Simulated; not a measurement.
The structure below was handed to an optimiser as a first guess. C3H8Ge2, drawn as [H][Ge@SP3]1=[C]([GeH2][CH3])[CH2]1.

```xyz
13

C     -2.1285     0.6632     0.4468
Ge     2.2356     0.8845    -0.1813
C      2.0763    -0.9001     0.4859
C      0.8330    -0.3582    -0.1336
Ge    -0.9995    -0.4092    -0.7045
H     -1.8173     1.7292     0.3202
H     -3.1674     0.5145     0.0833
H     -2.0919     0.3698     1.5000
H      3.0096     2.0419    -0.5881
H      2.5966    -1.7559    -0.0271
H      2.0937    -1.0464     1.5850
H     -1.4627    -1.8692    -0.6245
H     -1.1775     0.1359    -2.1622
```
Charge 0, spin multiplicity 1.

Calculation: PBE0-D3(BJ)/def2-TZVP, restricted.

After 30 energy evaluations the energy has fallen by 54.7 kcal/mol and it rearranges. Against the intended bonding: No longer counted as bonds: Ge2–C3 (1.91 → 2.81 Å). The end point (C1): minimum.

Final geometry:
```xyz
13

C     -1.8548     0.7473     0.2366
Ge     2.1997     1.4258     0.1486
C      1.7886    -1.3109     0.6190
C      1.1715    -0.2557     0.0677
Ge    -0.6069    -0.4190    -0.7090
H     -1.5051     1.7792     0.1825
H     -2.8475     0.6905    -0.2113
H     -1.9252     0.4519     1.2844
H      1.0639     2.3318    -0.5293
H      1.3448    -2.3065     0.6578
H      2.7817    -1.2275     1.0636
H     -1.0695    -1.8930    -0.6152
H     -0.5411    -0.0139    -2.1955
```

Another start of this set ends 21.0 kcal/mol lower at this level (bonds 2 C–C, 2 C–Ge, 6 C–H, 1 Ge–Ge, 4 Ge–H; C1). Bonds are judged by distance (1.2 times the sum of covalent radii, 1.32 for bridging hydrogen, 1.5 where pieces are held stiffly; atoms across a flat four-ring of two O, N, S or halogen bridges, and doubly bridged s-block atoms, are not joined).
